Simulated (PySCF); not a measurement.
PySCF input:

```python
from pyscf import gto, scf, dft

mol = gto.M(
    atom='''
    C    -1.10027630    0.11721448    0.11355646
    N     0.21721531   -0.02314035   -0.02241819
    C     1.38591868   -0.14764449   -0.14303682
    H    -1.62895613   -0.53962820    0.78765224
    H    -1.60540531    0.88419074   -0.45384278
    ''',
    basis='def2-tzvpd',
    charge=0,
    spin=1,
    verbose=4,
)

mf = dft.UKS(mol, xc='tpssh').density_fit(auxbasis='def2-universal-jkfit')
mf.grids.level = 3
mf.conv_tol = 1e-9
mf.max_cycle = 100
mf.max_memory = 1500
mf.kernel()
if not mf.converged:
    mf = mf.newton()
    mf.kernel(mf.make_rdm1())
for _ in range(2):
    mo, _, stable, _ = mf.stability(return_status=True)
    if stable:
        break
    mf.kernel(mf.make_rdm1(mo, mf.mo_occ))
mf.analyze()
```

Task: Which total energy does the run end on?

Result: -132.11636 Eh (TPSSh/def2-TZVPD).

It need not be the lowest isomer of its formula.
